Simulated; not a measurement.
`[CH3][Ga]([SH])[CH2]F` + H₂ → `[CH3][GaH][SH]` + fluoromethane  (hydrogenolysis of a Ga–C bond)

Calculated with an electronic-structure code (gas phase, PBE0-D4/def2-TZVP geometries, no zero-point term in ΔE). CBS: MP2 limit from def2 TZ/QZ plus the TZ coupled-cluster correction, frozen cores. This one scheme is used for every species. DFT in def2-TZVPP. B3LYP here is the variant with VWN-RPA as its local correlation; programs differ in this. For Ga outer-core shells are correlated without core-valence functions, which leaves a few kJ/mol of doubt a bond. Scalar relativity is left out up to krypton. One conformer a species, not always the lowest.

Is it downhill or uphill in electronic energy at CCSD(T)/CBS, and by how much? (Estimate.)

The calculation gave: Downhill: ΔE = -10.3 kcal/mol.

What do these levels give: PBE-D4, ωB97X-V, ωB97M-V, B2PLYP, r2SCAN, PBE0, B3LYP, HF/def2-TZVPP, MP2/def2-TZVPP, SCS-MP2/def2-TZVPP, CCSD/def2-TZVPP, CCSD/CBS(def2)? (An estimate is asked.)

The calculation gave: PBE-D4 -9.4, ωB97X-V -11.4, ωB97M-V -11.0, B2PLYP -11.9, r2SCAN -10.7, PBE0 -12.3, B3LYP -12.8, HF/def2-TZVPP -18.1, MP2/def2-TZVPP -10.0, SCS-MP2/def2-TZVPP -11.4, CCSD/def2-TZVPP -12.2, CCSD/CBS(def2) -11.6 kcal/mol.

Largest T1 diagnostic among the species: 0.012.

The D4 term adds +2.0 kcal/mol with B3LYP and +1.2 kcal/mol with PBE0; it sums over pairs of atoms, weighted by their polarisabilities, and B3LYP, whose exchange is more repulsive, gets the larger term. In def2-TZVPP, CCSD(T) changes the Hartree–Fock value by +7.1 kcal/mol (the triples alone add +1.2 kcal/mol) and MP2 changes it by +8.1 kcal/mol. From PBE to PBE0 (25 % exact exchange), in def2-TZVPP and without D4, ΔE moves by −1.6 kcal/mol.

Wall times of runs on species here (2 to 11 atoms): PBE-D4/def2-TZVPP single point (4 runs), 0.1 to 3.4 s each; PBE0-D4/def2-TZVPP single point (4 runs), 0.05 to 3.9 s each; wB97X-V/def2-TZVPP single point (4 runs), 0.15 to 9.5 s each; wB97M-V/def2-TZVPP single point (4 runs), 0.15 to 14 s each; PBE0-D4/def2-TZVP relaxation (4 runs), 0.15 to 32 s each; CCSD(T)/def2-TZVPP single point (4 runs), 0.1 s to 4.8 min each. They ran on 2 to 4 threads of Arm Neoverse V2 (where recorded). Some hosts were shared with other jobs. The program was a development build.
